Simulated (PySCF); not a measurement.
Species: CH9N3OSi2.
Geometry (GFN2-xTB, Å), atoms numbered from 1 in this order:
```
atom  x, y, z in Å
N1     2.5737   -0.8120   -0.0934
Si2    0.9395   -0.8780    0.4438
N3    -0.0542   -0.9721   -0.9450
C4    -1.3616   -0.3480   -0.9005
Si5   -1.3480    0.9482    0.4989
O6    -1.5208    2.5016    0.0384
N7     0.2218    0.5713    1.0917
H8     2.8232   -0.1383   -0.7987
H9     3.3003   -0.8751    0.5977
H10    0.8883   -1.9583    1.4358
H11   -0.0010   -1.7634   -1.5656
H12   -1.5836    0.0966   -1.8772
H13   -2.1449   -1.0937   -0.7175
H14   -2.4471    0.8137    1.4463
H15   -0.8978    2.8942   -0.5688
H16    0.6045    1.0223    1.9027
```

NICS = −σ at a ghost point: NICS(0) at the centroid of the ring atoms, NICS(1) 1 Å to either side along the normal of their mean plane, zz for the tensor component along that normal. Level: GIAO PBE0/pcSseg-1 (PySCF, non-relativistic, gas phase) on the GFN2-xTB geometry, one conformer.

Ring bond lengths (Å), with Mayer bond orders in brackets: Si2–N3 1.710 (1.00), N3–C4 1.449 (0.95), C4–Si5 1.908 (0.87), Si5–N7 1.720 (1.00), N7–Si2 1.742 (0.91).

Question: Give the NICS values of each ring in ppm.

Answer: 
| ring | type | NICS(0) | NICS(1), two faces | NICS(1)zz, two faces | rms pucker (Å) | centre to ring atoms, mean (Å) |
| --- | --- | --- | --- | --- | --- | --- |
| Si2–N3–C4–Si5–N7 | 5-membered ring with 2 N and 2 Si; formal bonds all single | -5.8 | -2.9 / -2.4 | -2.2 / 0.5 | 0.11 | 1.44 |

Question: What can be read from them?

Answer: 
- Si2–N3–C4–Si5–N7: mean NICS(1)zz -0.9 ppm, near zero. Si2, C4, Si5 have four or more neighbours, and the NICS criterion for π rings isn't applied.

Question: At the second NICS(1) probe listed for ring Si2–N3–C4–Si5–N7, 1 Å off the ring, how large is the induced field along the normal in 11.7 T applied along it?

Answer: NICSzz × B0 = 0.5 ppm × 11.7 T = 6 μT, along the applied field.

Question: Give the inner angles of the rings and the Hirshfeld charges of the ring atoms.

Answer: 
- Si2–N3–C4–Si5–N7: Si2 96.2° (+0.420 e), N3 118.4° (-0.253 e), C4 108.0° (-0.124 e), Si5 96.3° (+0.436 e), N7 115.5° (-0.344 e); sum 534.4° against 540° for a flat convex ring.

Question: What are the shieldings of the ring atoms and their hydrogens in the same run (means over atoms taken as equivalent)?

Answer: 
```csv
atoms,environment,σ isotropic (ppm)
Si2,SiH silicon,379.6
N3,silicon-bound nitrogen,246.1
C4,sp3 carbon bound to nitrogen,154.7
Si5,oxygen-bound silicon,368.2
N7,nitrogen bridging silicon atoms,205.8
H10,Si–H hydrogen,26.65
H11,N–H hydrogen,31.54
H12,methylene hydrogen,29.11
H13,methylene hydrogen,29.18
H14,Si–H hydrogen,26.79
H16,N–H hydrogen,30.62
```

The PBE0/pcSseg-1 NMR shielding run behind this (16 atoms in its input) took 29 s (wall time) on one thread of Arm Neoverse V1, with a peak memory of 0.81 GiB. The machine was shared with other jobs.
